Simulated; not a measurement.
Results of a calculation; reference values are marked as such.
All-electron atom: the radon ion Rn83+ in [He] 2s1 (the NIST ground configuration). Level of theory: Dirac Kohn-Sham, PBE, spin-unpolarised, spherical densities, finite nucleus; Fermi nuclear charge, rms radius 5.6915 fm (a radial shooting solver on a logarithmic mesh with Libxc functionals).

Radial electron density D(r) = 4 pi r^2 rho(r):

r (bohr)  D(r) (e/bohr)
0.001227          18.99
0.001487          24.52
0.001787          31.02
0.002148          38.83
0.002582          47.98
0.003129          58.86
0.003761          70.23
0.004521          81.93
0.005477          93.47
0.006584          102.6
0.007914          108.1
0.009589          108.6
0.01153           102.8
0.01385           90.79
0.01665           74.06
0.02018           54.67
0.02426           38.02
0.02916           26.35
0.03533           20.50
0.04246           19.18
0.05104           18.72
0.06185           16.26
0.07434           11.64
0.08936           6.516
0.1074            2.726
0.1301           0.7615
0.1564           0.1480
0.188           0.01772

D(r) has 1 maximum, at r = 0.00885 bohr.

Run time: the calculation behind this needed 0.04 s (wall time) on one thread of Arm Neoverse N1. The host was shared, so the time is rough.
